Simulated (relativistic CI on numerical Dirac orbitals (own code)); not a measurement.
# Line list: Electric-dipole lines, Pa VIII

Computed by Dirac-Coulomb-Breit CI, orbitals from a KLI potential per configuration, a model potential for QED, unscaled Slater integrals (own radial code, finite nucleus).

Configurations in the expansion (outside the closed core [Xe] 4f14): 5d¹⁰6s²6p⁴, 5d¹⁰6s6p⁵, 5d¹⁰6s²6p³5f, 5d¹⁰6s²6p³6d, 5d¹⁰6p⁶, 5d¹⁰6s²6p³6f, 5d¹⁰6s6p⁴6d, 5d¹⁰6s²6p²5f6d, 5d¹⁰6s²6p³7s, 5d¹⁰6s²6p²5f7s, 5d¹⁰6s6p⁴5f, 5d¹⁰6s6p³5f², 5d¹⁰6s²6p³6g, 5d¹⁰6s²6p³7p, 5d¹⁰6s6p⁴6f, 5d¹⁰6p⁵5f, 5d⁹6s²6p⁴5f, 5d¹⁰6s²6p²5f5g, 5d¹⁰6s²6p³7d, 5d¹⁰6s6p⁴6g, 5d¹⁰6p⁵6d, 5d¹⁰6s²6p³8s, 5d¹⁰6s²6p³5g, 5d¹⁰6s6p⁴7s, 5d¹⁰6s²6p²6d6f, 5d¹⁰6s²6p²5f², 5d¹⁰6s²6p5f³, 5d¹⁰6s²6p5f²6d, 5d¹⁰6s²6p5f²6f, 5d¹⁰6s6p²5f²6d, 5d¹⁰6s²6p5f²7s, 5d¹⁰6s²6p²6d², 5d¹⁰6s²6p5f6d², 5d¹⁰6s²6p6d³, 5d¹⁰6s²6p6d²6f, 5d¹⁰6s6p²6d³, 5d¹⁰6s²6p6d²7s, 5d¹⁰6s²6p²7s², 5d¹⁰6s²6p5f7s², 5d¹⁰6s²6p6d7s², 5d¹⁰6s²6p6f7s², 5d¹⁰6s6p²6d7s². Double excitations out of closed p, d and f shells are left out; levels of such configurations are missing from the list, as are those of other unlisted configurations, and high levels can miss mixing partners. These lack a partner that the ground configuration has and come out too high: 5d⁹6s²6p⁴5f, 5d¹⁰6s6p⁴5f, 5d¹⁰6s²6p³6g, 5d¹⁰6s²6p³7p, 5d¹⁰6s6p⁴6f.

| λ vac (Å) | Lower | Upper | A (s⁻¹) | E lower (cm⁻¹) | E upper (cm⁻¹) |
| --- | --- | --- | --- | --- | --- |
| 311.88 | 5d¹⁰6s²6p⁴ ³P2 [1] | 5d¹⁰6s²6p³6d ³P°2 [139] | 3.90e+10 | 0 | 320637 |
| 312.61 | 5d¹⁰6s²6p³5f ³G3 [5] | 5d¹⁰6s²6p²5f6d ³D°2 [396] | 3.00e+10 | 105191 | 425082 |
| 314.38 | 5d¹⁰6s²6p³5f ³G3 [5] | 5d¹⁰6s²6p²5f6d ³G°3 [386] | 3.08e+10 | 105191 | 423275 |
| 315.32 | 5d¹⁰6s²6p⁴ ¹D2 [4] | 5d¹⁰6s²6p³6d ³D°2 [310] | 2.93e+10 | 87531 | 404667 |
| 315.47 | 5d¹⁰6s²6p³5f ³G3 [5] | 5d¹⁰6s²6p²5f6d ³H°4 [383] | 4.23e+10 | 105191 | 422180 |
| 315.85 | 5d¹⁰6s²6p⁴ ³P2 [1] | 5d¹⁰6s²6p³6d ³S°1 [127] | 6.20e+10 | 0 | 316609 |
| 316.88 | 5d¹⁰6s²6p⁴ ³P2 [1] | 5d¹⁰6s²6p³6d ³D°3 [124] | 5.48e+10 | 0 | 315575 |
| 318.93 | 5d¹⁰6s²6p⁴ ¹S0 [2] | 5d¹⁰6s²6p³6d ¹P°1 [168] | 3.63e+10 | 17825 | 331378 |
| 319.33 | 5d¹⁰6s²6p⁴ ³P2 [1] | 5d¹⁰6s²6p²5f6d ³F°2 [116] | 1.78e+10 | 0 | 313155 |
| 319.81 | 5d¹⁰6s²6p⁴ ¹D2 [4] | 5d¹⁰6s²6p³6d ¹F°3 [286] | 2.16e+10 | 87531 | 400218 |
| 320.61 | 5d¹⁰6s²6p³5f ⁵F4 [6] | 5d¹⁰6s²6p²5f6d ³H°5 [384] | 4.79e+10 | 110325 | 422227 |
| 327.58 | 5d¹⁰6s²6p³5f ³G5 [9] | 5d¹⁰6s²6p²5f6d ³H°6 [385] | 2.95e+10 | 117973 | 423240 |
| 333.87 | 5d¹⁰6s²6p⁴ ¹D2 [4] | 5d¹⁰6s²6p³7s ¹D°2 [243] | 2.49e+10 | 87531 | 387051 |
| 380.96 | 5d¹⁰6s²6p⁴ ³P1 [3] | 5d¹⁰6s²6p³6d ³P°2 [193] | 3.30e+10 | 80941 | 343436 |
| 390.77 | 5d¹⁰6s²6p⁴ ¹D2 [4] | 5d¹⁰6s²6p³6d ³P°2 [193] | 1.75e+10 | 87531 | 343436 |
| 399.27 | 5d¹⁰6s²6p⁴ ¹D2 [4] | 5d¹⁰6s²6p³6d ¹F°3 [185] | 2.16e+10 | 87531 | 337989 |
| 403.15 | 5d¹⁰6s²6p⁴ ³P2 [1] | 5d¹⁰6s6p⁵ ³P°2 [55] | 1.18e+10 | 0 | 248047 |
| 412.00 | 5d¹⁰6s²6p⁴ ³P2 [1] | 5d¹⁰6s²6p³6d ³D°3 [50] | 2.34e+10 | 0 | 242716 |
| 415.72 | 5d¹⁰6s²6p³5f ⁵F4 [6] | 5d¹⁰6s²6p²5f6d ³G°5 [205] | 1.27e+10 | 110325 | 350871 |
| 422.22 | 5d¹⁰6s²6p³5f ³G5 [9] | 5d¹⁰6s6p⁴5f ⁵G°6 [208] | 1.58e+10 | 117973 | 354817 |

Terms are leading LS components. Brackets give the number of a level in order of energy, since labels repeat. The list gives strong lines, with weight on those to low levels, without lines whose two gauges differ by over a factor of 2.5, among the lowest 400 of 9199 levels, so that lines to higher ones, which can be the strongest, are missing. Levels whose partners in the same complex of configurations lie outside the list can be far off, and so can their lines. Rates are taken at the computed energies, electric ones in the length gauge.

At this charge configurations can still be misplaced by up to about 7 % of their energy. Levels and lines within the n = 5 or 6 shells can be off by up to 10 % or somewhat more, and those that change n by about 2 %, since core polarisation is missing. Levels that differ in their count of f electrons can be misplaced by several ten thousand cm⁻¹, since the correlation energy of f electrons is missing or only estimated; rates across such gaps can be off by orders of magnitude.

LS names give the leading component of a level, which can be under half, so a name can repeat, a term be missing and a line seem to break the LS rules.

The calculation behind this needed 19 s of wall time on one thread of Arm Neoverse V2. The host was shared with other jobs.
